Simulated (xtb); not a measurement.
xtb input (GFN1-xTB):

```bash
xtb mol.xyz --gfn 1 --sp --chrg -1 --uhf 1
```
mol.xyz:
```
2

Cl    -0.00000000    -0.00000000    -2.25495647
I      0.00000000     0.00000000     0.72328792
```

Output:

```
-----------------------------------------------------------
     |                   =====================                   |
     |                           x T B                           |
     |                   =====================                   |
     |                         S. Grimme                         |
     |          Mulliken Center for Theoretical Chemistry        |
     |                    University of Bonn                     |
      -----------------------------------------------------------

   xtb is free software: you can redistribute it and/or modify it under
   the terms of the GNU Lesser General Public License as published by
   the Free Software Foundation, either version 3 of the License, or
   (at your option) any later version.

   xtb is distributed in the hope that it will be useful,
   but WITHOUT ANY WARRANTY; without even the implied warranty of
   MERCHANTABILITY or FITNESS FOR A PARTICULAR PURPOSE.  See the
   GNU Lesser General Public License for more details.

   Cite this work as:
   * C. Bannwarth, E. Caldeweyher, S. Ehlert, A. Hansen, P. Pracht,
     J. Seibert, S. Spicher, S. Grimme, WIREs Comput. Mol. Sci., 2020, 11,
     e01493. DOI: 10.1002/wcms.1493

   for GFN2-xTB:
   * C. Bannwarth, S. Ehlert and S. Grimme., J. Chem. Theory Comput., 2019,
     15, 1652-1671. DOI: 10.1021/acs.jctc.8b01176
   for GFN1-xTB:
   * S. Grimme, C. Bannwarth, P. Shushkov, J. Chem. Theory Comput., 2017,
     13, 1989-2009. DOI: 10.1021/acs.jctc.7b00118
   for GFN0-xTB:
   * P. Pracht, E. Caldeweyher, S. Ehlert, S. Grimme, ChemRxiv, 2019, preprint.
     DOI: 10.26434/chemrxiv.8326202.v1
   for GFN-FF:
   * S. Spicher and S. Grimme, Angew. Chem. Int. Ed., 2020, 59, 15665-15673.
     DOI: 10.1002/anie.202004239

   for ALPB and GBSA implicit solvation:
   * S. Ehlert, M. Stahn, S. Spicher, S. Grimme, J. Chem. Theory Comput.,
     2021, 17, 4250-4261. DOI: 10.1021/acs.jctc.1c00471

   for ddCOSMO and CPCM-X implicit solvation:
   * M. Stahn, S. Ehlert, S. Grimme, J. Phys. Chem. A,
     2023, XX, XXXX-XXXX. DOI: 10.1021/acs.jpca.3c04382

   for DFT-D4:
   * E. Caldeweyher, C. Bannwarth and S. Grimme, J. Chem. Phys., 2017,
     147, 034112. DOI: 10.1063/1.4993215
   * E. Caldeweyher, S. Ehlert, A. Hansen, H. Neugebauer, S. Spicher,
     C. Bannwarth and S. Grimme, J. Chem. Phys., 2019, 150, 154122.
     DOI: 10.1063/1.5090222
   * E. Caldeweyher, J.-M. Mewes, S. Ehlert and S. Grimme, Phys. Chem. Chem. Phys.
     2020, 22, 8499-8512. DOI: 10.1039/D0CP00502A

   for sTDA-xTB:
   * S. Grimme and C. Bannwarth, J. Chem. Phys., 2016, 145, 054103.
     DOI: 10.1063/1.4959605

   in the mass-spec context:
   * V. Asgeirsson, C. Bauer and S. Grimme, Chem. Sci., 2017, 8, 4879.
     DOI: 10.1039/c7sc00601b
   * J. Koopman and S. Grimme, ACS Omega 2019, 4, 12, 15120-15133.
     DOI: 10.1021/acsomega.9b02011

   for metadynamics refer to:
   * S. Grimme, J. Chem. Theory Comput., 2019, 155, 2847-2862
     DOI: 10.1021/acs.jctc.9b00143

   for SPH calculations refer to:
   * S. Spicher and S. Grimme, J. Chem. Theory Comput., 2021, 17, 1701-1714
     DOI: 10.1021/acs.jctc.0c01306

   for ONIOM refer to:
   * C. Plett, A. Katbashev, S. Ehlert, S. Grimme, M. Bursch,
     Phys. Chem. Chem. Phys., 2023, 25, 17860-17868. DOI: 10.1039/D3CP02178E

   for DIPRO refer to:
   * J. Kohn, N. Gildemeister, S. Grimme, D. Fazzi, A. Hansen,
     J. Chem. Phys., 2023, just accepted.

   for PTB refer to:
   * S. Grimme, M. Mueller, A. Hansen, J. Chem. Phys., 2023, 158, 124111.
     DOI: 10.1063/5.0137838

   with help from (in alphabetical order)
   P. Atkinson, C. Bannwarth, F. Bohle, G. Brandenburg, E. Caldeweyher
   M. Checinski, S. Dohm, S. Ehlert, S. Ehrlich, I. Gerasimov, C. Hölzer
   A. Katbashev, J. Kohn, J. Koopman, C. Lavigne, S. Lehtola, F. März, M. Müller,
   F. Musil, H. Neugebauer, J. Pisarek, C. Plett, P. Pracht, F. Pultar,
   J. Seibert, P. Shushkov, S. Spicher, M. Stahn, M. Steiner, T. Strunk,
   J. Stückrath, T. Rose, and J. Unsleber

   ID    Z sym.   atoms
    1   17 Cl     1
    2   53 I      2

           -------------------------------------------------
          |                Calculation Setup                |
           -------------------------------------------------

           -------------------------------------------------
          |                 G F N 1 - x T B                 |
           -------------------------------------------------

        Reference                      10.1021/acs.jctc.7b00118
      * Hamiltonian:
        H0-scaling (s, p, d)           1.850000    2.250000    2.000000
        zeta-weighting                 0.000000
      * Dispersion:
        s8                             2.400000
        a1                             0.630000
        a2                             5.000000
        s9                             0.000000
      * Repulsion:
        kExp                           1.500000
        rExp                           1.000000
      * Coulomb:
        alpha                          2.000000
        third order                    atomic
        anisotropic                    false
      * Halogen bond correction:
        rad-scale                      1.300000
        damping                        0.440000

          ...................................................
          :                      SETUP                      :
          :.................................................:
          :  # basis functions                  20          :
          :  # atomic orbitals                  18          :
          :  # shells                            6          :
          :  # electrons                        15          :
          :  # halogen bonds                     0          :
          :  max. iterations                   250          :
          :  Hamiltonian                  GFN1-xTB          :
          :  restarted?                      false          :
          :  GBSA solvation                  false          :
          :  PC potential                    false          :
          :  electronic temp.          300.0000000     K    :
          :  accuracy                    1.0000000          :
          :  -> integral cutoff          0.2500000E+02      :
          :  -> integral neglect         0.1000000E-07      :
          :  -> SCF convergence          0.1000000E-05 Eh   :
          :  -> wf. convergence          0.2000000E-04 e    :
          :  Broyden damping             0.4000000          :
          :  net charge                         -1          :
          :  unpaired electrons                  1          :
          ...................................................

 iter      E             dE          RMSdq      gap      omega  full diag
   1     -8.3901679 -0.839017E+01  0.728E+00    3.94       0.0  T
   2     -8.4184176 -0.282497E-01  0.365E+00    8.22       1.0  T
   3     -8.4247117 -0.629408E-02  0.899E-01    8.59       1.0  T
   4     -8.4253140 -0.602348E-03  0.554E-01    8.65       1.0  T
   5     -8.4254451 -0.131070E-03  0.138E-01    8.63       1.0  T
   6     -8.4254625 -0.173802E-04  0.124E-02    8.64       5.7  T
   7     -8.4254625 -0.774422E-07  0.659E-03    8.64      10.7  T
   8     -8.4254626 -0.294811E-07  0.626E-06    8.64   11298.4  T
   9     -8.4254626 -0.710543E-14  0.441E-06    8.64   16029.2  T

   *** convergence criteria satisfied after 9 iterations ***

         #    Occupation            Energy/Eh            Energy/eV
      -------------------------------------------------------------
         1        2.0000           -0.6497158             -17.6797
         2        2.0000           -0.6369181             -17.3314
         3        2.0000           -0.2906712              -7.9096
         4        2.0000           -0.2762237              -7.5164
         5        2.0000           -0.2762237              -7.5164
         6        2.0000           -0.1972908              -5.3686
         7        2.0000           -0.1972908              -5.3686
         8        1.0000           -0.1712563              -4.6601 (HOMO)
         9                          0.1460924               3.9754 (LUMO)
        10                          0.1460924               3.9754
        11                          0.1498634               4.0780
        12                          0.1498634               4.0780
        13                          0.1832638               4.9869
       ...                                ...                  ...
        18                          0.2458935               6.6911
      -------------------------------------------------------------
                  HL-Gap            0.3173487 Eh            8.6355 eV
             Fermi-level           -0.0982631 Eh           -2.6739 eV

 SCC (total)                   0 d,  0 h,  0 min,  0.004 sec
 SCC setup                      ...        0 min,  0.000 sec (  2.841%)
 Dispersion                     ...        0 min,  0.000 sec (  1.596%)
 classical contributions        ...        0 min,  0.000 sec (  0.827%)
 integral evaluation            ...        0 min,  0.001 sec ( 26.771%)
 iterations                     ...        0 min,  0.002 sec ( 38.999%)
 molecular gradient             ...        0 min,  0.001 sec ( 22.777%)
 printout                       ...        0 min,  0.000 sec (  5.881%)

         :::::::::::::::::::::::::::::::::::::::::::::::::::::
         ::                     SUMMARY                     ::
         :::::::::::::::::::::::::::::::::::::::::::::::::::::
         :: total energy              -8.425880661694 Eh    ::
         :: gradient norm              0.001902446271 Eh/a0 ::
         :: HOMO-LUMO gap              8.635498187824 eV    ::
         ::.................................................::
         :: SCC energy                -8.425462574531 Eh    ::
         :: -> electrostatic           0.109989259911 Eh    ::
         :: repulsion energy           0.000032364273 Eh    ::
         :: dispersion energy         -0.000450451436 Eh    ::
         :: halogen bond corr.         0.000000000000 Eh    ::
         :: add. restraining           0.000000000000 Eh    ::
         :: total charge              -0.999999999998 e     ::
         :::::::::::::::::::::::::::::::::::::::::::::::::::::

           -------------------------------------------------
          |                Property Printout                |
           -------------------------------------------------

    * Orbital Energies and Occupations

         #    Occupation            Energy/Eh            Energy/eV
      -------------------------------------------------------------
         1        2.0000           -0.6497158             -17.6797
         2        2.0000           -0.6369181             -17.3314
         3        2.0000           -0.2906712              -7.9096
         4        2.0000           -0.2762237              -7.5164
         5        2.0000           -0.2762237              -7.5164
         6        2.0000           -0.1972908              -5.3686
         7        2.0000           -0.1972908              -5.3686
         8        1.0000           -0.1712563              -4.6601 (HOMO)
         9                          0.1460924               3.9754 (LUMO)
        10                          0.1460924               3.9754
        11                          0.1498634               4.0780
        12                          0.1498634               4.0780
        13                          0.1832638               4.9869
        14                          0.2218225               6.0361
        15                          0.2218225               6.0361
        16                          0.2261788               6.1546
        17                          0.2261788               6.1546
        18                          0.2458935               6.6911
Note: The following floating-point exceptions are signalling: IEEE_UNDERFLOW_FLAG IEEE_DENORMAL
normal termination of xtb
      -------------------------------------------------------------
                  HL-Gap            0.3173487 Eh            8.6355 eV
             Fermi-level           -0.0982631 Eh           -2.6739 eV

  Mulliken/CM5 charges         n(s)   n(p)   n(d)
     1Cl   -0.80344 -0.80830   1.995  5.804  0.004
     2I    -0.19656 -0.19170   2.000  5.157  0.039

Wiberg/Mayer (AO) data.
largest (>0.10) Wiberg bond orders for each atom

 ---------------------------------------------------------------------------
     #   Z sym  total        # sym  WBO       # sym  WBO       # sym  WBO
 ---------------------------------------------------------------------------
     1  17 Cl   0.349 --     2 I    0.349
     2  53 I    0.349 --     1 Cl   0.349
 ---------------------------------------------------------------------------

Topologies differ in total number of bonds
Writing topology from bond orders to xtbtopo.mol

 dipole moment from electron density (au)
     X       Y       Z
   0.0000  -0.0000   3.1815  total (Debye):    8.087

           -------------------------------------------------
          | TOTAL ENERGY               -8.425880661694 Eh   |
          | GRADIENT NORM               0.001902446271 Eh/α |
          | HOMO-LUMO GAP               8.635498187824 eV   |
           -------------------------------------------------

------------------------------------------------------------------------
------------------------------------------------------------------------
 total:
 SCF:
```
